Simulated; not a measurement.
Values are calculated unless marked as measured or tabulated.
Correlation energies from several functionals, in hartree. Species: Hs+ [Rn] 5f14 6d5 7s2; N [He] 2s2 2p3; Og [Rn] 5f14 6d10 7s2 7p6; Cl2+ [Ne] 3s2 3p3. Code: a radial shooting solver on a logarithmic mesh with Libxc functionals. Model: non-relativistic Kohn-Sham, exchange-only B88, spin-polarised, spherical densities, point nucleus. Every spin shell is full or empty, so the densities are truly spherical. Functionals are evaluated on that one density, not self-consistently.

PW92: Hs+ -11.617; N -0.42560; Og -12.883; Cl2+ -1.1949
VWN5: Hs+ -11.662; N -0.42801; Og -12.931; Cl2+ -1.2011
PZ: Hs+ -11.628; N -0.42003; Og -12.905; Cl2+ -1.1888
Wigner: Hs+ -5.7261; N -0.26691; Og -6.4039; Cl2+ -0.70530
PBEsol: Hs+ -7.8074; N -0.21375; Og -8.7200; Cl2+ -0.65032
PW91: Hs+ -7.5057; N -0.19591; Og -8.3869; Cl2+ -0.61166
AM05: Hs+ -11.019; N -0.37924; Og -12.233; Cl2+ -1.0832
OP (B88): Hs+ -5.8493; N -0.19274; Og -6.4958; Cl2+ -0.57940
revTPSS: Hs+ -7.0629; N -0.19086; Og -7.9039; Cl2+ -0.57315
r2SCAN: Hs+ -7.0915; N -0.18109; Og -7.9095; Cl2+ -0.55798
B95: Hs+ -8.7937; N -0.18990; Og -9.8515; Cl2+ -0.65438
Tao-Mo: Hs+ -6.8961; N -0.15134; Og -7.7185; Cl2+ -0.50713

Time and hardware: 4 timed runs behind this took 0.08 to 0.33 s of wall time each, on one thread (processor not recorded).
